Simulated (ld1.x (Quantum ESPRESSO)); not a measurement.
## Configuration tests for titanium (Ti) (PAW)

| Item | Value |
| --- | --- |
| Element | Ti (Z = 22) |
| Generator | ld1.x (Quantum ESPRESSO) 7.5 |
| Type | PAW |
| Functional | LDA (PZ) |
| Relativity | scalar-relativistic |
| Frozen core | [Ne] |
| Valence charge | 12 |
| Reference configuration | 3s2 3p6 3d2 4s1 4p0 (charge +1) |
| Partial waves | 3s (bound): rcut 1.35, rcutus 1.50 bohr; 4s (bound): rcut 1.35, rcutus 1.50 bohr; 3p (bound): rcut 1.70, rcutus 2.35 bohr; 4p (bound, empty): rcut 1.70, rcutus 2.35 bohr; 3d (bound): rcut 1.65, rcutus 1.95 bohr; 3d channel at 3.85 Ry: rcut 1.65, rcutus 1.95 bohr |
| Local potential | all-electron potential smoothed inside 1.60 bohr (lloc = -1) |
| Core correction | a·sin(br)/r model core, default radius (ld1.x builds one for every PAW set, though the input has nlcc=.false.) |
| Augmentation charge | BESSEL, radius 1.35 bohr |

Energies are relative to the spin-unpolarised reference configuration 3s2 3p6 3d2 4s1 4p0; without spin polarisation the order of configurations can differ from experiment. Spin-polarised rows fill each open shell by Hund’s rule, majority spin first.

Its overlap operator is not positive definite in a basis up to 400 Ry (lowest eigenvalue s -0.12), so the file is unfit for use: the generalised eigenproblem breaks down once the basis is large enough, and its test numbers describe a broken file.

```tsv
valence configuration	charge	ΔE all-electron (eV)	error AE − PS (meV)
3s2 3p6 3d2 4s2 4p0	0	-7.536	+0.6
3s2 3p6 3d2 4s0 4p0	+2	13.800	+0.2
3s2 3p6 3d1 4s0 4p0	+3	40.990	-1.2
3s2 3p6 3d2 4s0 4p2	0	-1.102	+0.4
3s2 3p6 3d2 4s1 4p1	0	-4.399	+0.5
3s2 3p6 3d3 4s0 4p0	+1	0.023	-0.8
3s2 3p6 3d2 4s0 4p1	+1	3.848	+0.2
3s2 3p6 3d2 4s1 4p0 (spin-polarised)	+1	-1.244	+0.3
3s2 3p6 3d2 4s2 4p0 (spin-polarised)	0	-8.206	+0.5
```

The ghost test of this file was not conclusive.

Timing: the calculation behind this needed 2.1 s (wall time) on one thread (processor not recorded).
